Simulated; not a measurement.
`C[SiH](C)[SiH2]F` + `O[SiH]([SiH3])Cl` → `CO[SiH]([SiH3])Cl` + `C[SiH2][SiH2]F`  (substitution at a C–Si bond)

Program: an electronic-structure code. Geometries: PBE0-D4/def2-TZVP. ΔE: electronic, gas phase. CBS: MP2 limit from def2 TZ/QZ plus the TZ coupled-cluster correction, frozen cores. Functionals use def2-TZVPP. B3LYP here is the variant with VWN-RPA as its local correlation; programs differ in this. One conformer a species, not always the lowest.

`C[SiH](C)[SiH2]F`:

```xyz
14

C     1.506   -1.053   -0.350
Si   -0.268   -0.464   -0.192
C    -0.712    0.734   -1.566
Si   -0.610    0.537    1.901
F     0.344    1.831    2.040
H     1.668   -1.531   -1.319
H     2.201   -0.214   -0.265
H     1.753   -1.777    0.430
H    -1.189   -1.640   -0.240
H    -0.085    1.627   -1.518
H    -0.565    0.269   -2.544
H    -1.755    1.049   -1.494
H    -0.277   -0.374    3.031
H    -2.012    1.007    2.086
```

`O[SiH]([SiH3])Cl`:

```xyz
9

O    -0.624   -0.750    1.666
Si   -0.844   -0.088    0.183
Si    1.266    0.175   -0.784
Cl   -1.734    1.772    0.342
H    -1.397   -0.927    2.206
H    -1.795   -0.894   -0.625
H     1.938   -1.143   -0.927
H     2.093    1.068    0.067
H     1.098    0.786   -2.129
```

`CO[SiH]([SiH3])Cl`:

Z-matrix (Å, degrees):
```
C
O 1 1.413
H 1 1.096 2 111.4
H 1 1.094 2 110.8 3 -121.3
H 1 1.091 2 108.0 3 119.4
Si 2 1.632 1 124.1 3 50.2
Cl 6 2.070 2 110.4 1 62.3
Si 6 2.334 2 107.6 1 -179.0
H 6 1.488 2 110.1 1 -52.8
H 8 1.485 6 109.5 2 -59.7
H 8 1.487 6 110.2 2 60.9
H 8 1.487 6 108.9 2 -179.4
```

`C[SiH2][SiH2]F`:

Cartesian coordinates in Å:
```
C -0.191 1.524 -0.824
Si 0.122 -0.325 -0.800
Si 0.059 -1.186 1.378
F 1.152 -0.431 2.289
H 0.564 2.049 -0.235
H -0.155 1.908 -1.846
H -1.172 1.758 -0.406
H 1.445 -0.642 -1.408
H -0.921 -1.049 -1.583
H -1.269 -0.968 2.016
H 0.368 -2.640 1.419
```

```
        level  ΔE (kJ/mol)  difference from CCSD(T)/CBS
    revPBE-D4         90.0                         -3.7
       B97M-V         91.2                         -2.5
      PBE0-D4         92.9                         -0.8
     B3LYP-D4         86.0                         -7.7
       B2PLYP         88.4                         -5.3
          PBE         90.3                         -3.4
      r2SCAN0         94.1                          0.4
    CAM-B3LYP         84.6                         -9.1
CCSD/def2-SVP         71.8                        -21.9
HF/def2-QZVPP         76.5                        -17.2
  CCSD(T)/CBS         93.7                            0
```

Q: What do rigid-rotor, harmonic-oscillator terms from PBE0-D4/def2-TZVP frequencies (298.15 K, 1 bar) make of the CCSD(T)/CBS value? (Best estimate.)

A: the program gave: ΔZPE = -0.8 kJ/mol, ΔH = +92.4 kJ/mol, ΔS = 2 J/(mol·K), ΔG = +91.8 kJ/mol. Modes under 50 cm⁻¹ make the entropy rough.

Largest T1 diagnostic among the species: 0.012.

In def2-TZVPP, CCSD(T) changes the Hartree–Fock value by +13.3 kJ/mol (the triples alone add +0.9 kJ/mol) and MP2 by +20.5 kJ/mol. Leaving LDA and LC-ωPBE aside and taking each functional with its dispersion term where it has one, the values, not all of them listed here, spread over 10.6 kJ/mol, from BLYP-D4 to PBE-QIDH. At CCSD(T), def2-SVP lies −21.9 kJ/mol from the extrapolated value and def2-TZVPP −3.6 kJ/mol.

CCSD(T)/CBS has its own doubt, a few kJ/mol and more with outer-core shells, so smaller differences from it don't rank the levels.

Wall-clock times of runs on species here (9 to 14 atoms): LC-wPBE/def2-TZVPP single point, 2.3 s on 4 threads; BLYP-D4/def2-TZVPP single point (4 runs), 1.6 to 4.5 s each on 2 to 4 threads; CCSD(T)/def2-SVP single point (4 runs), 2.7 to 14 s each on 2 to 4 threads; B97M-V/def2-TZVPP single point (4 runs), 6 to 20 s each on 2 to 4 threads; PBE0-D4/def2-TZVP relaxation (4 runs), 19 to 58 s each on 2 to 4 threads; PBE0-D4/def2-TZVP vibrational analysis (4 runs), 95 s to 6.3 min each on 2 to 4 threads. They ran on various AMD EPYC and Arm Neoverse processors (where recorded). Some hosts were shared, and the program was a development build.
